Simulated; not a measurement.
Consider the ligand exchange at the Si–C bond: `C=C([SiH3])S` + `O[SiH2]F` → `F[SiH2]O[SiH3]` + `C=CS`.

Calculated with an electronic-structure code (gas phase, PBE0-D4/def2-TZVP geometries, no zero-point term in ΔE). CCSD(T)/CBS is the MP2 limit (def2-TZVPP, def2-QZVPP) plus CCSD(T) − MP2 in def2-TZVPP, frozen cores. This one scheme is used for every species. Functionals use def2-TZVPP. One conformer a species, not always the lowest.

Is it downhill or uphill in electronic energy at CCSD(T)/CBS, and by how much? (Best estimate.)

Computed: Downhill: ΔE = -1.04 eV.

What do these levels give: LDA (SPW92), PBE-D4, B97M-V, PBE0-D4, ωB97X-V, B2PLYP, r2SCAN, r2SCAN0, LC-ωPBE, MP2/def2-SVP, SCS-MP2/def2-TZVPP, SCS-MP2/def2-QZVPP? (Estimate.)

The calculation gave: LDA (SPW92) -0.86, PBE-D4 -0.88, B97M-V -1.06, PBE0-D4 -0.95, ωB97X-V -1.05, B2PLYP -1.09, r2SCAN -1.03, r2SCAN0 -1.06, LC-ωPBE -1.03, MP2/def2-SVP -0.98, SCS-MP2/def2-TZVPP -1.08, SCS-MP2/def2-QZVPP -1.09 eV.

Largest T1 diagnostic among the species: 0.012.

From r2SCAN to r2SCAN0 (25 % exact exchange), in def2-TZVPP and without D4, ΔE moves by −0.03 eV. The D4 term adds +0.05 eV with B3LYP and +0.03 eV with PBE0; it sums over pairs of atoms, weighted by their polarisabilities, and B3LYP, whose exchange is more repulsive, gets the larger term.

B3LYP here is the variant with VWN-RPA as its local correlation; programs differ in this.

Wall-clock times of runs on species here (7 to 10 atoms): LC-wPBE/def2-TZVPP single point (2 runs), 0.7 to 3.6 s each on 2 to 4 threads; CCSD(T)/def2-QZVPP single point, 5.6 min on 4 threads. They ran on Arm Neoverse V2 or Intel Xeon Platinum 8488C. The hosts were shared, so the times are rough. The program was a development build.
